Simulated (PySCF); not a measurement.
Core levels of [PdH(CO)3]- ([H][Pd-](<-[C-]#[O+])(<-[C-]#[O+])<-[C-]#[O+], [C3HO3Pd]-)

Bonds: Pd1-C3 1.941 Å, Pd1-C5 1.941 Å, Pd1-C7 1.940 Å, C3-O4 1.154 Å, C5-O6 1.154 Å, C7-O8 1.155 Å. Pd1 carries H2.

Total charge -1.

Method: core levels at PBE0/pcJ-1 (dyall-v2z on Pd), no solvent, Gaussian nuclear model, PBE0-D3(BJ)/def2-SVP geometry; PySCF 2.14 with density-fitted X2C routines.

Spinor energies are not binding energies: they lack relaxation and carry the functional's self-interaction error, while the splittings of deep shells compare well with spectra.

(1) List the spinor energies −ε of Pd1 between 25 eV and 9 keV with their spin–orbit splittings (spin–orbit X2C-1e with SNSO screening).

(2) What binding energies does ΔSCF with one localised hole give?

Answers

(1) 
```tsv
shell	−ε (eV)	splitting (eV)
2s	3556.4	
2p1/2	3295.8	159.05
2p3/2	3136.8	
3s	650.4	
3p1/2	547.4	28.08
3p3/2	519.3	
3d3/2	337.3	5.51
3d5/2	331.8	
4s	90.11	
4p1/2	57.66	4.58
4p3/2	53.07
```

(2) 
```
atom   line  binding energy (eV)  −ε less binding energy (eV)  partner line (eV)
 Pd1  3d5/2               337.64                        -5.87       3d3/2 343.14
```

−ε falls short of the binding energy where the functional's self-interaction lifts the orbital by more than relaxation lowers the ion. The partner line adds the orbital splitting. Absolute values are off by a few eV, shifts between compounds are better.

Time and hardware: the PySCF run behind this (8 atoms in its input) took 2.8 min (wall time) on one thread of Intel Xeon Platinum 8488C, with a peak memory of 1.4 GiB. The host was shared with other jobs, which can slow a run.
